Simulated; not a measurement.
Species: neutral polonium. Configuration: [Xe] 4f13.5 5d10 6s2 6p4.5 (fractional occupations, a model configuration). Method: Dirac Kohn-Sham, LDA (Slater exchange, Perdew-Wang correlation), spin-unpolarised, spherical densities, finite nucleus; open shells fill j = l - 1/2 first; Fermi nuclear charge, rms radius 5.5628 fm; computed with a radial shooting solver on a logarithmic mesh with Libxc functionals.

Radial electron density D(r) = 4 pi r^2 rho(r):

```
   r/bohr * D(r) (the largest magnitude, 158, reaches the edge; | marks zero)
0.0005966 | *
0.0006946 |  *
0.0008086 |   *
0.0009489 |    *
 0.001105 |     *
 0.001286 |      *
 0.001497 |        *
 0.001743 |          *
 0.002045 |            *
 0.002381 |               *
 0.002772 |                  *
 0.003227 |                     *
 0.003757 |                         *
 0.004409 |                            *
 0.005132 |                                *
 0.005975 |                                    *
 0.006956 |                                       *
 0.008162 |                                         *
 0.009502 |                                          *
  0.01106 |                                          *
  0.01288 |                                         *
  0.01499 |                                        *
  0.01759 |                                      *
  0.02048 |                                     *
  0.02384 |                                      *
  0.02776 |                                         *
  0.03232 |                                              *
  0.03792 |                                                   *
  0.04415 |                                                      *
  0.05139 |                                                      *
  0.05983 |                                                   *
  0.06965 |                                              *
  0.08174 |                                           *
  0.09516 |                                            *
   0.1108 |                                                *
    0.129 |                                                   *
   0.1501 |                                                 *
   0.1762 |                                         *
   0.2051 |                                 *
   0.2388 |                             *
    0.278 |                               *
   0.3236 |                                  *
   0.3798 |                                 *
   0.4421 |                          *
   0.5147 |                  *
   0.5992 |            *
   0.6975 |          *
   0.8186 |         *
   0.9529 |       *
    1.109 |     *
    1.291 |   *
    1.516 |  *
    1.764 | *
    2.054 | *
    2.391 |*
    2.784 |*
    3.267 *
    3.803 *
    4.427 *
    5.154 *
        6 *
    7.041 *
    8.197 *
    9.543 *
```

D(r) has 4 maxima, at r = 0.0104, 0.0478, 0.133, 0.337 bohr, and minima at 0.0205, 0.0851, 0.241 bohr, inside which lie 2.03, 11.02, 30.06 electrons.

The calculation behind this took 0.17 s (wall time) on one thread (processor not recorded).
